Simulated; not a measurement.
Reaction (redistribution): `[GeH3][SeH]` + `C[Si@H]1[SiH2][C@H]1Cl` → `[CH3][GeH2][SeH]` + `ClC1[SiH2][SiH2]1`

Calculated with an electronic-structure code (gas phase, PBE0-D4/def2-TZVP geometries, no zero-point term in ΔE). CBS: MP2 limit from def2 TZ/QZ plus the TZ coupled-cluster correction, frozen cores. DFT in def2-TZVPP. For Ge, Se outer-core shells are correlated without core-valence functions, which leaves a few kJ/mol of doubt a bond. Scalar relativity is left out up to krypton. Each species was taken in one conformer, which may not be the lowest. Close contacts that the SMILES don't draw, and that count in the energies: H···Si 1.62 Å in `C[Si@H]1[SiH2][C@H]1Cl`; H···Si 1.61 Å in `ClC1[SiH2][SiH2]1`.

`[GeH3][SeH]`:

```xyz
6

Ge    0.040    0.599   -0.009
Se    0.266   -1.609   -0.803
H     0.866    0.796    1.271
H     0.581    1.483   -1.139
H    -1.437    0.919    0.266
H    -0.316   -2.188    0.414
```

`C[Si@H]1[SiH2][C@H]1Cl`:

Cartesian coordinates in Å:
```
C 0.086 1.659 0.780
Si -0.287 -0.134 0.489
Si -0.806 -1.225 -1.746
C 0.811 -1.067 -0.663
Cl 2.124 -0.107 -1.392
H 0.334 2.148 -0.164
H -0.766 2.169 1.234
H 0.946 1.754 1.447
H -0.797 -0.867 1.669
H -1.356 -2.259 -0.764
H -1.495 -0.057 -0.585
H 1.206 -2.013 -0.306
```

`[CH3][GeH2][SeH]`:

```xyz
9

C     0.589    0.717   -0.866
Ge   -0.209    0.119    0.809
Se   -1.729   -1.650    0.428
H     1.154   -0.096   -1.323
H    -0.194    1.032   -1.555
H     1.264    1.555   -0.682
H    -1.072    1.216    1.453
H     0.873   -0.345    1.801
H    -0.676   -2.547   -0.066
```

`ClC1[SiH2][SiH2]1`:

```xyz
9

Cl   -0.620   -2.153   -1.147
C    -0.139   -1.008    0.127
Si   -1.547    0.211    0.711
Si    0.658    0.537   -0.484
H     0.368   -1.535    0.930
H    -0.618    0.731    1.811
H    -0.684    1.415   -0.307
H     0.840    0.647   -1.947
H     1.742    1.155    0.306
```

(1) Is it downhill or uphill in electronic energy at CCSD(T)/CBS, and by how much? (Best estimate.)

(2) What do these levels give: PBE-D4, r2SCAN-D4, ωB97X-V, CCSD(T)/def2-TZVPP, SCS-MP2/def2-QZVPP, HF/CBS(def2)? (Best estimate.)

Largest T1 diagnostic among the species: 0.015.

Answers

(1) Computed: Uphill: ΔE = +3.6 kcal/mol.

(2) The calculation gave: PBE-D4 4.5, r2SCAN-D4 4.9, ωB97X-V 4.4, CCSD(T)/def2-TZVPP 3.3, SCS-MP2/def2-QZVPP 3.2, HF/CBS(def2) 4.0 kcal/mol.

Wall-clock times of runs on species here (6 to 12 atoms): PBE-D4/def2-TZVPP single point (4 runs), 1.2 to 4 s each; PBE0-D4/def2-TZVPP single point (4 runs), 1.6 to 5 s each; wB97X-V/def2-TZVPP single point (4 runs), 3.6 to 14 s each; MP2/def2-QZVPP single point (4 runs), 12 to 52 s each; PBE0-D4/def2-TZVP vibrational analysis (3 runs), 59 s to 2.9 min each; CCSD(T)/def2-TZVPP single point (4 runs), 31 s to 4.4 min each. They ran on 2 to 4 threads of Arm Neoverse N1 or Arm Neoverse V1 (where recorded). Some hosts were shared, so the times are rough. The program was a development build.
